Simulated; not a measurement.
Values are calculated unless marked as measured or tabulated.
Mean orbital radii <r> (bohr) of the einsteinium ion Es2+, [Rn] 5f11, at several levels of relativity; Dirac values are averaged over j with weights 2j + 1. Spin-unpolarised spherical Kohn-Sham, PBE, point nucleus unless stated (finite: rms radius 5.8505 fm), a radial shooting solver on a logarithmic mesh with Libxc functionals. A level marked "c x" has the speed of light scaled by that factor and shares open shells by 2j + 1; other Dirac levels either fill j = l - 1/2 first or share by 2j + 1.

| shell | non-rel. | scalar-rel., finite nucleus | Dirac, low j first | Dirac, c x 2 | change of magnitude, last against first (%) |
|---|---|---|---|---|---|
| 4s | 0.3321 | 0.2841 | 0.2835 | 0.3213 | -3.26 |
| 4p | 0.3303 | 0.3093 | 0.3065 | 0.3247 | -1.69 |
| 4d | 0.3238 | 0.3197 | 0.3199 | 0.3227 | -0.35 |
| 4f | 0.3056 | 0.3100 | 0.3106 | 0.3066 | +0.33 |
| 5s | 0.6724 | 0.5780 | 0.5780 | 0.6511 | -3.16 |
| 5p | 0.6965 | 0.6550 | 0.6506 | 0.6856 | -1.57 |
| 5d | 0.7613 | 0.7580 | 0.7599 | 0.7603 | -0.13 |
| 6s | 1.538 | 1.277 | 1.279 | 1.480 | -3.76 |
| 6p | 1.736 | 1.620 | 1.609 | 1.707 | -1.67 |
| 5f | 1.050 | 1.143 | 1.153 | 1.070 | +1.88 |
| 6d (empty) | 2.573 | 2.669 | 2.681 | 2.600 | +1.04 |
| 7s (empty) | 3.785 | 3.260 | 3.264 | 3.677 | -2.85 |

Timing: 4 timed runs behind this needed 0.15 to 0.22 s of wall time each, on one thread of Arm Neoverse V2. The hosts were shared with other jobs.
